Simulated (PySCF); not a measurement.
Isomers of C7H9P. Method used: PySCF, TDDFT B3LYP/def2-SVPD, vertical, gas phase, core orbitals frozen in the response. Geometries: GFN2-xTB; one conformer of each isolated species. Triplets are in the Tamm–Dancoff approximation. 'Strongest' means the level of largest summed f among the lowest 8 singlets; it needn't be the same kind of state in each.

Task: Rank by computed energy of the strongest computed level, lowest first.
A. `c1ccp(C2CC2)c1`
B. `C=Cc1c[pH]cc1C`
C. `C=CC1=CC=C(C)P1`
D. `C(C=C=PC1CC1)=C`
E. `c1(pccc(c1)C)C`

Result: C (3.80 eV), A (4.66 eV), D (5.21 eV), B (5.81 eV), E (6.27 eV).

| SMILES | strongest (eV) | first f ≥ 0.01 (nm) | f (S1) | α (au) | gap (eV) | S1 mainly |
| --- | --- | --- | --- | --- | --- | --- |
| C=Cc1ccc(C)[pH]1 | 3.80 | 326 | 0.218 | 113.7 | 4.12 | H→L (95%) |
| c1ccp(C2CC2)c1 | 4.66 | 279 | 0.031 | 103.0 | 5.00 | H→L (96%) |
| C=CC=C=PC1CC1 | 5.21 | 262 | 0.002 | 120.3 | 5.01 | H→L (90%) |
| C=Cc1c[pH]cc1C | 5.81 | 308 | 0.038 | 110.1 | 4.40 | H→L (93%) |
| Cc1ccpc(C)c1 | 6.27 | 270 | 0.013 | 108.2 | 5.11 | H→L+1 (51%) |

H and L stand for HOMO and LUMO.

- `C=Cc1ccc(C)[pH]1`: Löwdin shares by element: HOMO carbon 65% or more (atoms not listed hold the other 35%); LUMO carbon 57% or more (atoms not listed hold the other 43%).
- `c1ccp(C2CC2)c1`: Löwdin shares by element: HOMO carbon 85% or more (atoms not listed hold the other 15%); LUMO carbon 67% or more (atoms not listed hold the other 33%).
- `C=CC=C=PC1CC1`: Löwdin shares by element: HOMO carbon 52% or more, phosphorus 19% (atoms not listed hold the other 29%); LUMO carbon 45% or more, phosphorus 40% (atoms not listed hold the other 15%).
- `C=Cc1c[pH]cc1C`: Löwdin shares by element: HOMO carbon 70% or more (atoms not listed hold the other 30%); LUMO carbon 60% or more (atoms not listed hold the other 40%).
- `Cc1ccpc(C)c1`: Löwdin shares by element: HOMO carbon 43% or more, phosphorus 30% (atoms not listed hold the other 27%); LUMO carbon 47% or more, phosphorus 33% (atoms not listed hold the other 20%).

Cost: 5 timed runs behind this (TDDFT B3LYP/def2-SVPD; inputs of 17 atoms) took 29 to 72 s of wall time each (median 50 s), on one thread of various AMD EPYC and Arm Neoverse processors (where recorded). Some hosts were shared with other jobs, which can slow a run.
